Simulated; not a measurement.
Po4+, configuration [Hg]. Method: non-relativistic Kohn-Sham, exchange-only LDA, spin-polarised, spherical densities, point nucleus; relativity is left out, which matters for an element this heavy; computed with a radial shooting solver on a logarithmic mesh with Libxc functionals.

Normalised radial functions P(r) = r R(r), r in bohr:

r              5s
0.00125    0.0650
0.001681   0.0841
0.002259   0.1075
0.003038   0.1347
0.004084   0.1644
0.005491   0.1931
0.007383   0.2141
0.009847   0.2170
0.01324    0.1875
0.0178     0.1097
0.02393   -0.0230
0.03217   -0.1912
0.04326   -0.3297
0.05816   -0.3304
0.07819   -0.1061
0.1051     0.2752
0.1402     0.5045
0.1885     0.2526
0.2534    -0.3949
0.3407    -0.7266
0.4581    -0.1814
0.6159     0.8062
0.8281     1.2784
1.113      0.9648
1.497      0.4186
1.996      0.1076
2.684      0.0136
3.609      0.0007
4.852      0.0000
6.523      0.0000

5s: eigenvalue -174.69 eV, 4 radial nodes at r = 0.0229, 0.0854, 0.213, 0.484 bohr, <r> = 0.901 bohr, 90 % of the charge inside 1.28 bohr.

The calculation behind this took 0.6 s on one thread (processor not recorded).
